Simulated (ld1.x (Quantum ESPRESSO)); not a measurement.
**Building the RRKJ potential for mercury (PBE, scalar-relativistic).**

mercury, norm-conserving RRKJ (Kleinman–Bylander form), made with ld1.x (Quantum ESPRESSO) 7.5 (PBE, scalar-relativistic). Core [Xe] 4f14, reference 5d10 6s2 6p0. Waves: 6p (bound, empty): rc 2.90 bohr; 5d (bound): rc 1.85 bohr; 6s (bound): rc 1.65 bohr. Local part: the s channel. Core correction: a·sin(br)/r model core inside 1.45 bohr. rho0 = 0.005.

All-electron outer shells of the reference configuration (PBE, scalar-relativistic, ld1.x):

| shell | level (eV) | outermost node (bohr) | outermost maximum (bohr) |
| --- | --- | --- | --- |
| 4f | -95.89 | – | 0.37 |
| 5p | -66.52 | 0.51 | 0.93 |
| 5d | -9.86 | 0.55 | 1.17 |
| 6s | -6.82 | 1.08 | 2.21 |
| 6p | -1.05 | 1.28 | 3.34 |

(1) Does the generator finish with these settings?

Results:

(1) No. ld1.x (Quantum ESPRESSO) 7.5 stopped with "compute_phi: phi has nodes before r_c": the RRKJ expansion in Bessel functions gave a pseudo-wave with a node inside its radius. Before that it printed "This function has    1 nodes for 0 < r <    2.909".

The run behind this lasted 0.14 s of wall time on one thread (processor not recorded).
